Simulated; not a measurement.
C2H6GeO2 can be A, `O=C(O)[CH2][GeH3]`, or B, `C[C@@H]1[O][Ge@@H]1[OH]`.

Program: an electronic-structure code. Geometries: PBE0-D4/def2-TZVP. ΔE: electronic, gas phase. CCSD(T)/CBS adds triple-zeta CCSD(T) − MP2 to the extrapolated MP2 energy (def2 sets, frozen cores). Functionals use def2-TZVPP. B3LYP here is the variant with VWN-RPA as its local correlation; programs differ in this. For Ge outer-core shells are correlated without core-valence functions, which leaves a few kJ/mol of doubt a bond. Scalar relativity is left out up to krypton. One conformer a species, not always the lowest.

(1) Which isomer does CCSD(T)/CBS put lower? Give the gap. (An estimate is asked.)

(2) Give E(B) − E(A) in kJ/mol with B2PLYP, MP2/def2-TZVPP, PBE-D4, B3LYP-D4, CCSD/def2-TZVPP, CCSD(T)/def2-TZVPP, r2SCAN-D4. (Estimate.)

Largest T1 diagnostic: 0.014.

## Answers

(1) Computed: A, by 56.7 kJ/mol.

(2) Computed: B2PLYP 69.3, MP2/def2-TZVPP 55.8, PBE-D4 68.7, B3LYP-D4 77.2, CCSD/def2-TZVPP 70.8, CCSD(T)/def2-TZVPP 66.2, r2SCAN-D4 69.8. None reverses the order clearly.

From PBE to PBE0 (25 % exact exchange), in def2-TZVPP and without D4, E(B) − E(A) moves by +5.9 kJ/mol. In def2-TZVPP, CCSD(T) changes the Hartree–Fock value by −43.2 kJ/mol (the triples alone add −4.6 kJ/mol) and MP2 changes it by −53.6 kJ/mol.

Wall times of runs on species here (11 atoms): PBE-D4/def2-TZVPP single point (2 runs), 2.2 to 2.5 s each; B3LYP-D4/def2-TZVPP single point (2 runs), 4 to 4.8 s each; r2SCAN-D4/def2-TZVPP single point (2 runs), 4.3 to 4.6 s each; CCSD(T)/def2-TZVPP single point (2 runs), 3.7 to 4.5 min each. They ran on 4 threads of Arm Neoverse V2. The hosts were shared with other jobs. The program was a development build.
